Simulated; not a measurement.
The input (input.yaml):

```yaml
crystal:
  periodic: [false, false, false]
  atoms:
    - { symbol: Al, position_ang: [0.0, 0.0, 0.0] }
    - { symbol: F, position_ang: [0.0, 0.0, 2.04] }
    - { symbol: H, position_ang: [1.351, 0.0, -0.78] }
    - { symbol: "N", position_ang: [-1.6627, 0.0, -0.96] }
    - { symbol: H, position_ang: [-2.3316, -0.8164, -0.8614] }
    - { symbol: H, position_ang: [-1.9118, 0.8164, -1.5886] }
    - { symbol: P, position_ang: [-0.3227, 2.427, 0.8135] }
    - { symbol: H, position_ang: [-1.6424, 2.8563, 0.5127] }
    - { symbol: H, position_ang: [-0.1141, 2.4883, 2.2168] }
    - { symbol: H, position_ang: [-0.158, 1.1887, 1.9406] }
basis:
  gaussian: { orbitals: "6-31G*" }
hamiltonian:
  xc: blyp
  dispersion: d4
relax:
  f_tol: 0.15
  max_steps: 25
  restrain:
    - { distance: [0, 6], at: 2.28, k: 30.0 }
    - { distance: [9, 1], at: 0.92, k: 30.0 }
    - { distance: [0, 1], at: 2.89, k: 30.0 }
    - { distance: [9, 6], at: 2.62, k: 30.0 }
```

Command:

```bash
$ dft run input.yaml --threads 1 --pin off --max-ram 2048MiB --backend cpu --events-out ev --progress --plain --runs-dir out
```

Hardware: 1 thread of Intel(R) Xeon(R) 6975P-C (Granite Rapids), with other jobs on the host.

Problem. Roughly how long does this run take, and how much memory?

Solution. 28 s, with a peak of 0.16 GiB, for 15 ionic steps.
